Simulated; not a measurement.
**A barrier at the coupled-cluster level**

Start structure (GeH4O, closed shell), relaxed at PBE0-D4/def2-TZVP:

Ge1  (-0.156, 0.680, 1.143)
H2  (-0.006, -0.698, -1.130)
O3  (0.142, -1.039, -0.242)
H4  (0.538, 1.567, 0.000)
H5  (-1.577, 0.820, 0.433)
H6  (1.059, -1.330, -0.205)
(Å)

The step: GeH₄O ([OH2][GeH2]) → GeH₂O ([OH][GeH]) + H₂; bonds formed: H2–H4; dative contacts that become bonds: Ge1–O3; bonds broken: Ge1–H4, H2–O3. Computed with an electronic-structure code (basis: def2-TZVPP and def2-QZVPP); correlated methods freeze the cores. Filled d shells of the heavier atoms are correlated. The def2 sets are not built for correlating such inner shells, so the correlated values are less sure here. Extrapolation: Hartree–Fock as exp(−7.88 √X), correlation as X^−2.97. Energies below are by CCSD(T) at an estimated basis limit (MP2 extrapolated from triple and quadruple zeta, plus CCSD(T) − MP2 in triple zeta).

**Question.** What are the electronic barrier and the energy of the step, from the start structure to the end structure? (Judge from chemistry; the value comes from the calculation.)

**Answer.** By the calculation: Barrier 23.68 kcal/mol; step energy -3.24 kcal/mol (downhill); reverse barrier, their difference, 26.91 kcal/mol. Barrier and step energy count from the start structure, the reverse barrier from the end structure.

The saddle point: One imaginary mode of 1273i cm⁻¹.
```
  pair  start (Å)  saddle (Å)  end (Å)
Ge1–O3       2.23        2.00     1.79
 H2–H4       2.59        0.97     0.75
Ge1–H4       1.60        1.83     2.61
 H2–O3       0.96        1.34     3.23
```

Zero-point energy (harmonic, PBE0-D4): ZPE is 23.84 kcal/mol at the start and 21.47 kcal/mol at the saddle, so the barrier goes from 23.68 to 21.30 kcal/mol.

First-order rate constant out of the start structure at 498 K by transition-state theory, with harmonic vibrational free energies alone and no tunnelling: ΔA‡ = 23.29 kcal/mol, so k = (kB T/h) exp(−ΔA‡/kB T) ≈ 10^3 s⁻¹ (an order of magnitude at best: rotation, the number of equivalent paths and anharmonicity are left out).

No T1 diagnostic of these runs exceeds 0.016.

Labels in which every atom is bracketed show which atoms are joined, not bond orders.

For scale, one of the runs: CCSD(T)/def2-TZVPP, 135 basis functions, launched by `dft run in.yaml --threads 2 --pin off --events-out ev --progress --plain --max-ram 4352MiB`. Hardware: 2 CPU threads of an Arm Neoverse V2, shared host. Wall time 14 s; peak host memory 0.72 GiB.
